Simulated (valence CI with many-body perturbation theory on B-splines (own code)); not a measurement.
Results of a calculation; reference values are marked as such.
**Cf XXXVI: magnetic and hyperfine properties of the levels**

Level of theory: configuration interaction combined with many-body perturbation theory (CI+MBPT): three valence electrons over a frozen Dirac-Fock core [Kr] 4d10 4f14, a basis of 11 s, 11 p, 9 d, 7 f, 5 g, 2 h, 1 i functions for each j, with the one-electron correlation potential Σ1 (screened to all orders), the two-electron term Σ2, the three-electron term Σ3, Breit, model QED; selected single and double excitations, second order for the rest (own B-spline code, finite nucleus).

The last digits are not significant, and no measured levels were compared; by estimate large intervals hold to a few tenths of a per cent, small ones and those within an open d or f shell to about a per cent. The list stops below the first excitations out of the core.

A/g_I is the dipole constant over the nuclear g factor μ/I (μ in nuclear magnetons, uniformly magnetised nucleus), B/Q the quadrupole constant per barn. Both hold the static response of the core; the bare values leave it out. Large factors of s and p1/2 electrons are usually good to 5 to 10 %; those of open d and f shells near neutrality can be off by tens of per cent, and small factors of p3/2, d and f electrons come from cancelling terms and can be off by a factor of two or in sign, in half-filled shells by more. B is blank for J = 1/2, where it vanishes, and for nearly pure S terms. Energies count from the lowest level.

Levels are named by their leading jj configuration (3d3/2^4 stands for four electrons in 3d with j = 3/2), which in mixed levels can hold well under half, so a name can repeat and another be missing. Letters in brackets count levels of one name in rising energy.

```tsv
Level	E (cm⁻¹)	g	A/g_I (MHz)	A/g_I bare	B/Q (MHz/b)	B/Q bare
(5s^2 5p1/2) J=1/2	0	0.661	745000	717000		
(5s 5p1/2^2) J=1/2	646620	2.117	2090000	2010000		
(5s^2 5p3/2) J=3/2	887210	1.331	42900	39500	99200	94400
(5s 5p1/2 5p3/2) J=3/2 [a]	1457600	1.643	437000	418000	81300	77300
(5s 5p1/2 5p3/2) J=5/2	1506000	1.348	593000	569000	75500	71800
(5s 5p1/2 5p3/2) J=3/2 [b]	1567700	1.006	21000	18800	58400	55600
(5s 5p1/2 5p3/2) J=1/2	1573900	1.271	-846000	-817000
```

Cost: the run behind this took 65 s of wall time on one thread of Intel Xeon 6975P-C (Granite Rapids). The host was shared with other jobs, which can slow a run.
